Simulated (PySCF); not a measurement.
How methods differ on the fine-structure interval of Sg⁹⁷⁺

Sg⁹⁷⁺ [He] 2s2 2p5 [2p1/2^2 2p3/2^3, M_J = 3/2] → Sg⁹⁷⁺ [He] 2s2 2p5 [2p1/2^1 2p3/2^4, M_J = 1/2], as a difference of total energies. Computed with PySCF 2.14 in an even-tempered Gaussian basis (16 s from 110 bohr⁻², ratio 2.4; 14 p from 140 bohr⁻², ratio 2.4; 5 d from 470 bohr⁻², ratio 2.6; 4 f from 710 bohr⁻², ratio 2.6), with the two-component X2C-1e Hamiltonian. Correlated levels: nothing frozen; the 24 highest virtual spinors dropped. "Screened" scales the spin-orbit matrix elements by Boettger's factors to mimic the two-electron term; Breit and QED terms are absent.

| method | fine-structure interval (cm⁻¹) |
| --- | --- |
| GHF (screened spin-orbit) | 65927000 |
| GMP2 (screened spin-orbit) | 65931000 |
| GHF (bare spin-orbit) | 67666000 |
